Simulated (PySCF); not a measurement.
Choosing a molecule for a target property.

All species are isolated and taken at one optimised geometry (atoms past krypton carry core potentials, spin–orbit coupling is left out); the electronic structure was computed with PySCF and density fitting.

The conformers computed, where there is a choice (atom-mapped SMILES and torsion angles):
- `[CH3:1][CH2:2][CH:3]1[CH2:4][Se:5][CH2:6]1`: C1–C2–C3–C4 180°
- `[CH2:1]=[C:2]([CH3:3])[C@H:4]([AsH2:5])[CH2:6][CH2:7][CH3:8]`: C1–C2–C4–As5 -110°, C2–C4–C6–C7 -172°, C4–C6–C7–C8 176°, H–As5–C4–C2 152°, H–As5–C4–C2 59°
- `[CH3:1][S:2][SiH2:3][C:4]([CH3:5])([CH3:6])[CH3:7]`: C1–S2–Si3–C4 180°, S2–Si3–C4–C5 60°

Question: Wanted: lowest triplet excitation (Tamm–Dancoff) above 3.7 eV (TDA B3LYP/def2-SVPD) and HOMO energy above -6.55 eV (B3LYP/def2-SVPD), at PBE0-D3(BJ)/def2-SVP geometries. Which candidate meets both?
A. `[CH3][Cd][SiH3]`
B. `CCC1C[Se]C1`
C. `C=C(C)[C@H]([AsH2])CCC`
D. `C=C[c-]12->[Hf+]345([Cl])([Cl])([Cl])<-[cH]([cH]->3[cH]->41)[cH]->52`

Answer: C. Computed values:
| species | lowest triplet excitation (Tamm–Dancoff) | HOMO energy |
| --- | --- | --- |
| C=C[c-]12->[Hf+]345([Cl])([Cl])([Cl])<-[cH]([cH]->3[cH]->41)[cH]->52 | 3.24 eV | -7.06 eV |
| CCC1C[Se]C1 | 3.40 eV | -5.80 eV |
| C=C(C)[C@H]([AsH2])CCC | 4.09 eV | -6.49 eV |
| [CH3][Cd][SiH3] | 4.26 eV | -6.60 eV |

Question: Wanted: static isotropic polarisability between 86 au and 117 au (B3LYP/def2-SVPD) and HOMO–LUMO gap above 5.3 eV (B3LYP/def2-SVPD), at PBE0-D3(BJ)/def2-SVP geometries. Which candidate meets both?
A. `CS[SiH2]C(C)(C)C`
B. `C=C[c-]12->[Hf+]345([Cl])([Cl])([Cl])<-[cH]([cH]->3[cH]->41)[cH]->52`
C. `[CH3][Cd][SiH3]`
D. `C=C(C)[C@H]([AsH2])CCC`
E. `CCC1C[Se]C1`

Answer: A. Computed values:
```csv
species,static isotropic polarisability,HOMO–LUMO gap
[CH3][Cd][SiH3],83.2 au,5.56 eV
CCC1C[Se]C1,88.1 au,5.09 eV
CS[SiH2]C(C)(C)C,113.1 au,6.38 eV
C=C(C)[C@H]([AsH2])CCC,121.1 au,6.20 eV
C=C[c-]12->[Hf+]345([Cl])([Cl])([Cl])<-[cH]([cH]->3[cH]->41)[cH]->52,158.4 au,4.82 eV
```

Cost: 5 timed runs behind this (TDDFT B3LYP/def2-SVPD; inputs of 9 to 23 atoms) took 18 s to 6.3 min of wall time each (median 3.2 min), on one thread of AMD EPYC or Arm Neoverse N1 (where recorded). Some hosts were shared, so the times are rough.
